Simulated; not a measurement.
Reactions of `C[S][GeH]`.

Calculated with an electronic-structure code (gas phase, PBE0-D4/def2-TZVP geometries, no zero-point term in ΔE). CCSD(T)/CBS adds triple-zeta CCSD(T) − MP2 to the extrapolated MP2 energy (def2 sets, frozen cores). This one scheme is used for every species. Functionals use def2-TZVPP. Elements past krypton have def2 core potentials. For Ge, Sn outer-core shells are correlated without core-valence functions, which leaves a few kJ/mol of doubt a bond. Scalar relativity is left out up to krypton. One conformer a species, not always the lowest.

```
                                                         reaction  r2SCAN-D4 (kJ/mol)  ωB97M-V (kJ/mol)  PBE0-D4 (kJ/mol)  CCSD(T)/CBS(def2) (kJ/mol)
                         `C[S][GeH]` + NH₃ → `[NH2][GeH]` + CH₃SH                  49                40                50                          45
                           `C[S][GeH]` + H–F → `[F][GeH]` + CH₃SH                  24                10                29                          27
                          `C[S][GeH]` + H₂S → `[SH][GeH]` + CH₃SH                  16                11                14                          16
 `C[S][GeH]` + `[SiH3]N[SiH3]` → `[SiH3][N]([SiH3])[GeH]` + CH₃SH                  49                39                47                          37
     `C[S][GeH]` + `N[Si](O)(F)F` → `CO[Si](N)(F)F` + `[SH][GeH]`                  57                51                56                          59
`C[S][GeH]` + `C[CH2][Sn][OH]` → `C[CH](C)[Sn][OH]` + `[SH][GeH]`                  10                 5                 8                           6
```

Largest T1 diagnostic: 0.016, for `C[CH2][Sn][OH]`.

Wall-clock times of runs on species here (2 to 13 atoms): PBE0-D4/def2-TZVPP single point (14 runs), 0.15 to 8.5 s each on 2 to 8 threads; PBE0-D4/def2-TZVP vibrational analysis (14 runs), 1.2 s to 3 min each on 2 to 8 threads, plus one NVIDIA H100 GPU for one of the runs. They ran on various AMD EPYC, Arm Neoverse and Intel Xeon processors (where recorded). Some hosts and some GPUs were shared with other jobs. The program was a development build.
